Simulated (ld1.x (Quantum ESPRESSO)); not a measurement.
**Pseudopotential generation for Sn (Z = 50): ultrasoft, LDA (PZ), fully relativistic.**

Input for ld1.x (Quantum ESPRESSO) 7.5:

```
&input
   title='Sn', zed=50., rel=2, dft='PZ', iswitch=3,
   config='[Kr] 4d10 5s1.5 5p2.5', rel_dist='average',
   nld=3, rlderiv=3.00, eminld=-3.0, emaxld=5.0, deld=0.02
 /
 &inputp
   pseudotype=3, tm=.true., lloc=-2, rcloc=2.15,
   nlcc=.true.,
   which_augfun='PSQ', rmatch_augfun_nc=.true.,
   file_pseudopw='Sn.UPF', file_wfcaegen='ae.wfc', file_wfcncgen='nc.wfc', file_beta='beta', file_chi='chi', file_wfcusgen='us.wfc'
 /
4
5S  1  0   1.50   0.00  2.30  2.45  0.0
5S  1  0   0.00   0.45  2.30  2.45  0.0
5P  2  1   2.50   0.00  2.30  2.75  0.0
5P  2  1   0.00   0.65  2.30  2.75  0.0
 &test
   configts(1)='5s1.5 5p2.5'
 /
```

Command:

```bash
ld1.x < Sn.in > Sn.out
```

The program printed (shortened: banner, matrices, multipoles, cross overlaps and the repeated all-electron block are left out):

```
Program LD1 v.7.5
     --------------------------- All-electron run ----------------------------

     Sn
     dirac relativistic calculation

     atomic number is 50.00
     dft =PZ   lsd =0 sic =0 latt =0  beta=0.20 tr2=1.0E-14
     Exchange-correlation= PZ
                           (   1   1   0   0   0   0   0)
     mesh =1243 r(mesh) = 100.78374 a.u. xmin = -7.00 dx = 0.01250
     1 Ry =  13.60569312 eV, c = 137.03599908

     n l j   nl                  e(Ry)          e(Ha)          e(eV)
     Spin orbit split results
     1 0 0.5 1S 1( 2.00)     -2128.6580     -1064.3290    -28961.8682
     2 0 0.5 2S 1( 2.00)      -321.3723      -160.6862     -4372.4934
     2 1 0.5 2P 1( 2.00)      -300.3566      -150.1783     -4086.5598
     2 1 1.5 2P 1( 4.00)      -283.4294      -141.7147     -3856.2531
     3 0 0.5 3S 1( 2.00)       -62.0264       -31.0132      -843.9126
     3 1 0.5 3P 1( 2.00)       -53.4770       -26.7385      -727.5918
     3 1 1.5 3P 1( 4.00)       -50.3866       -25.1933      -685.5451
     4 0 0.5 4S 1( 2.00)        -9.8726        -4.9363      -134.3230
     4 1 0.5 4P 1( 2.00)        -7.0239        -3.5120       -95.5652
     4 1 1.5 4P 1( 4.00)        -6.4612        -3.2306       -87.9095
     3 2 1.5 3D 1( 4.00)       -35.2181       -17.6090      -479.1661
     3 2 2.5 3D 1( 6.00)       -34.5794       -17.2897      -470.4771
     4 2 1.5 4D 1( 4.00)        -2.0030        -1.0015       -27.2518
     4 2 2.5 4D 1( 6.00)        -1.9257        -0.9629       -26.2006
     5 0 0.5 5S 1( 1.50)        -0.8272        -0.4136       -11.2540
     5 1 0.5 5P 1( 0.83)        -0.3324        -0.1662        -4.5225
     5 1 1.5 5P 1( 1.67)        -0.2966        -0.1483        -4.0360
     Averaged results
     1 0     1S 1( 2.00)     -2128.6580     -1064.3290    -28961.8682
     2 0     2S 1( 2.00)      -321.3723      -160.6862     -4372.4934
     2 1     2P 1( 6.00)      -289.0718      -144.5359     -3933.0220
     3 0     3S 1( 2.00)       -62.0264       -31.0132      -843.9126
     3 1     3P 1( 6.00)       -51.4168       -25.7084      -699.5607
     4 0     4S 1( 2.00)        -9.8726        -4.9363      -134.3230
     4 1     4P 1( 6.00)        -6.6488        -3.3244       -90.4614
     3 2     3D 1(10.00)       -34.8349       -17.4174      -473.9527
     4 2     4D 1(10.00)        -1.9566        -0.9783       -26.6210
     5 0     5S 1( 1.50)        -0.8272        -0.4136       -11.2540
     5 1     5P 1( 2.50)        -0.3086        -0.1543        -4.1982

     final scf error:  8.6E-15 reached in  32 iterations

     Etot =  -12347.067939 Ry,   -6173.533969 Ha, -167990.417342 eV

     Ekin =   12998.023629 Ry,    6499.011814 Ha,  176847.120697 eV
     Encl =  -29980.226370 Ry,  -14990.113185 Ha, -407901.759755 eV
     Eh   =    4954.697765 Ry,    2477.348882 Ha,   67412.097303 eV
     Exc  =    -319.562962 Ry,    -159.781481 Ha,   -4347.875588 eV

     normalization and overlap integrals

     s(1S/1S) =  1.000000  <r> =   0.0291  <r2> =    0.0011  r(max) =   0.0188
     s(2S/2S) =  1.000000  <r> =   0.1252  <r2> =    0.0185  r(max) =   0.1068
     s(2P/2P) =  1.000000  <r> =   0.1058  <r2> =    0.0138  r(max) =   0.0821
     s(2P/2P) =  1.000000  <r> =   0.1112  <r2> =    0.0151  r(max) =   0.0863
     s(3S/3S) =  1.000000  <r> =   0.3397  <r2> =    0.1320  r(max) =   0.3090
     s(3P/3P) =  1.000000  <r> =   0.3303  <r2> =    0.1268  r(max) =   0.2939
     s(3P/3P) =  1.000000  <r> =   0.3415  <r2> =    0.1354  r(max) =   0.3051
     s(4S/4S) =  1.000000  <r> =   0.8183  <r2> =    0.7585  r(max) =   0.7412
     s(4P/4P) =  1.000000  <r> =   0.8651  <r2> =    0.8563  r(max) =   0.7695
     s(4P/4P) =  1.000000  <r> =   0.8955  <r2> =    0.9175  r(max) =   0.7989
     s(3D/3D) =  1.000000  <r> =   0.3127  <r2> =    0.1162  r(max) =   0.2498
     s(3D/3D) =  1.000000  <r> =   0.3163  <r2> =    0.1188  r(max) =   0.2530
     s(4D/4D) =  1.000000  <r> =   1.0907  <r2> =    1.4160  r(max) =   0.8829
     s(4D/4D) =  1.000000  <r> =   1.1056  <r2> =    1.4561  r(max) =   0.8940
     s(5S/5S) =  1.000000  <r> =   2.3656  <r2> =    6.3929  r(max) =   1.9897
     s(5P/5P) =  1.000000  <r> =   3.0618  <r2> =   10.9495  r(max) =   2.4302
     s(5P/5P) =  1.000000  <r> =   3.2127  <r2> =   12.0622  r(max) =   2.5548

     ------------------------ End of All-electron run ------------------------

     --------------------- Generating US pseudopotential ---------------------

      Generating local potential from pseudized AE potential:
      Matching radius rcloc =   2.1500
      Enforcing V''(0)=0 (lloc=-2)

      Local pseudo, rcloc= 2.145 Estimated cut-off energy=     6.97 Ry

      Computing core charge for nlcc:

       r > 1.78 : true rho core
       r < 1.78 : rho core = a sin(br)/r    a=   3.41  b=   1.52

      Integrated core pseudo-charge :   5.18

     Fully relativistic calculation: |psi|^2

     Wfc 5S LC norm =  0.99992541 SC norm =  0.00007322 missing  0.00000137

     Wfc 5P LC norm =  0.99995656 SC norm =  0.00004324 missing  0.00000019

     Wfc 5P LC norm =  0.99996070 SC norm =  0.00003592 missing  0.00000338
      Wfc-us  5S rcutus= 2.430  Estimated cut-off energy=     8.07 Ry
      Wfc-us  5S rcutus= 2.430  Estimated cut-off energy=    11.48 Ry
      Wfc-us  5P rcutus= 2.754  Estimated cut-off energy=    10.09 Ry
      Wfc-us  5P rcutus= 2.754  Estimated cut-off energy=    10.01 Ry
      Wfc-us  5P rcutus= 2.754  Estimated cut-off energy=    12.98 Ry
      Wfc-us  5P rcutus= 2.754  Estimated cut-off energy=    12.45 Ry

     Q pseudized with Bessel functions
     Expected ecutrho=      52.0817 due to l1=  1   l2=  1

     ------------------- End of pseudopotential generation -------------------

     Computing logarithmic derivative in   2.98693
     Computing logarithmic derivative in   2.98693
     Computing the partial wave expansion
     R is outside the sphere for l=    0 j= 0.50
     R is outside the sphere for l=    0 j= 0.50
     R is outside the sphere for l=    1 j= 0.50
     R is outside the sphere for l=    1 j= 0.50
     R is outside the sphere for l=    1 j= 1.50
     R is outside the sphere for l=    1 j= 1.50

     ---------------------- Testing the pseudopotential ----------------------

     Sn
     dirac relativistic calculation

     atomic number is 50.00   valence charge is  4.00
     dft =PZ   lsd =0 sic =0 latt =0  beta=0.20 tr2=1.0E-14
     mesh =1243 r(mesh) = 100.78374 xmin = -7.00 dx = 0.01250

     n l  j  nl             e AE (Ry)       e PS (Ry)    De AE-PS (Ry)
     1 0 0.5 5S   1( 1.50)       -0.82715       -0.82715        0.00000
     2 1 0.5 5P   1( 0.83)       -0.33239       -0.33239       -0.00000
     2 1 1.5 5P   1( 1.67)       -0.29664       -0.29664        0.00000

     eps = 2.1E-16  iter =  3

     Etot =  -12347.067939 Ry,   -6173.533969 Ha, -167990.417342 eV
     Etotps =   -11.421713 Ry,      -5.710857 Ha,    -155.400327 eV

     Ekin =       2.626587 Ry,       1.313293 Ha,      35.736531 eV
     Encl =     -12.779390 Ry,      -6.389695 Ha,    -173.872462 eV
     Ehrt =       5.066359 Ry,       2.533179 Ha,      68.931320 eV
     Ecxc =      -7.039760 Ry,      -3.519880 Ha,     -95.780814 eV
     (Ecc =      -4.674073 Ry,      -2.337036 Ha,     -63.594001 eV)
     Epseu=       0.704492 Ry,       0.352246 Ha,       9.585098 eV

     ---------------------- End of pseudopotential test ----------------------
```

Generation and configuration tests took about 1.2 s on one core of a shared server CPU.

Transferability test of the new file with ld1.x, input:

```
&input
   title='Sn', zed=50., rel=2, dft='PZ', iswitch=2,
   config='[Kr] 4d10 5s1.5 5p2.5', rel_dist='average'
 /
 &test
   file_pseudo='Sn.UPF', nconf=8,
   configts(1)='5s1.5 5p2.5',
   configts(2)='5s2 5p2',
   configts(3)='5s2 5p1',
   configts(4)='5s2 5p0',
   configts(5)='5s2 5p1.5',
   configts(6)='5s2 5p2.3',
   configts(7)='5s0 5p4',
   configts(8)='5s1 5p3'
 /
```

```bash
ld1.x < Sn.test.in > Sn.test.out
```

Pseudopotential blocks of its output, shortened (energy terms left out):

```
     ---------------------- Testing the pseudopotential ----------------------

     n l  j  nl             e AE (Ry)       e PS (Ry)    De AE-PS (Ry)
     1 0 0.5 5S   1( 1.50)       -0.82715       -0.82715        0.00000
     2 1 0.5 5P   1( 0.83)       -0.33239       -0.33239       -0.00000
     2 1 1.5 5P   1( 1.67)       -0.29664       -0.29664        0.00000

     eps = 2.1E-16  iter =  3

     Etot =  -12347.067939 Ry,   -6173.533969 Ha, -167990.417342 eV
     Etotps =   -11.421713 Ry,      -5.710857 Ha,    -155.400327 eV

     ---------------------- End of pseudopotential test ----------------------

          ---------------------- Testing the pseudopotential ----------------------

     n l  j  nl             e AE (Ry)       e PS (Ry)    De AE-PS (Ry)
     1 0 0.5 5S   1( 2.00)       -0.79424       -0.79277       -0.00147
     2 1 0.5 5P   1( 0.67)       -0.30828       -0.30779       -0.00049
     2 1 1.5 5P   1( 1.33)       -0.27412       -0.27372       -0.00040

     eps = 4.1E-15  iter =  9

     Etot =  -12347.324791 Ry,   -6173.662395 Ha, -167993.911990 eV
     Etotps =   -11.678303 Ry,      -5.839152 Ha,    -158.891408 eV
     dEtot_ae =      -0.256852 Ry
     dEtot_ps =      -0.256590 Ry,   Delta E=      -0.000262 Ry

     ---------------------- End of pseudopotential test ----------------------
```

The test run then stopped with an error in chargeps: “negative rho”.
